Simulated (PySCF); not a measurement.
SMILES CC[O][Sn]([NH2])([O]C)[O]C (C4H13NO3Sn), GFN2-xTB optimised geometry.

```
22

C     -2.76    -1.84    -1.83
C     -1.41    -2.07    -2.49
O     -0.44    -2.57    -1.61
Sn     0.28    -1.64     0.00
N      2.32    -1.64     0.00
O     -0.48     0.23     0.00
C      0.10     1.29     0.70
O     -0.17    -2.57     1.72
C     -1.47    -2.88     2.16
H     -3.49    -1.52    -2.57
H     -3.11    -2.75    -1.35
H     -2.66    -1.05    -1.08
H     -1.07    -1.15    -2.97
H     -1.50    -2.85    -3.26
H      2.64    -2.12     0.83
H      2.66    -2.18    -0.79
H     -0.48     2.18     0.43
H      1.15     1.46     0.42
H      0.05     1.15     1.78
H     -1.34    -3.32     3.15
H     -1.96    -3.61     1.51
H     -2.10    -1.99     2.24
```

Density from PBE0/def2-SVP, def2 effective core potentials past Kr (PySCF) at that geometry. The core electrons that the potentials of Sn replace are not part of the density.

Minimum of the electron density along straight lines between bonded atoms, close to the bond critical point (lines longer than 1.1 times the sum of covalent radii, or with two minima, are not listed):

```
bond    length / Å  ρ at the minimum / e bohr⁻³  ∇²ρ there / e bohr⁻⁵  position (fraction from the first atom)
------  ----------  ---------------------------  --------------------  ---------------------------------------
C1–C2        1.519                        0.251                   [?]                                     0.50
C2–O3        1.404                        0.256                   [?]                                     0.34
O3–Sn4       1.997                        0.103                  0.53                                     0.49
Sn4–N5       2.035                          [?]                  0.39                                     0.51
Sn4–O6       2.011                        0.101                  0.51                                     0.51
O6–C7        1.404                        0.257                 -0.38                                     0.66
Sn4–O8       2.007                        0.101                  0.52                                     0.51
O8–C9        1.403                        0.258                 -0.39                                     0.66
C1–H10       1.087                        0.275                 -1.00                                     0.62
C1–H11       1.088                        0.276                 -1.01                                     0.62
C1–H12       1.091                        0.275                 -1.00                                     0.63
C2–H13       1.095                        0.281                 -1.05                                     0.63
C2–H14       1.097                        0.280                 -1.05                                     0.63
N5–H15       1.018                        0.326                 -1.50                                     0.77
N5–H16       1.017                        0.326                 -1.49                                     0.77
C7–H17       1.092                        0.281                 -1.07                                     0.63
C7–H18       1.091                        0.282                 -1.07                                     0.63
C7–H19       1.092                        0.281                 -1.05                                     0.63
C9–H20       1.093                        0.281                 -1.06                                     0.63
C9–H21       1.092                        0.281                 -1.05                                     0.63
C9–H22       1.093                        0.280                 -1.05                                     0.63
```

Problem. Complete the blanks.

Solution. 
- C1–C2, ∇²ρ there / e bohr⁻⁵: -0.59
- C2–O3, ∇²ρ there / e bohr⁻⁵: -0.35
- Sn4–N5, ρ at the minimum / e bohr⁻³: 0.110
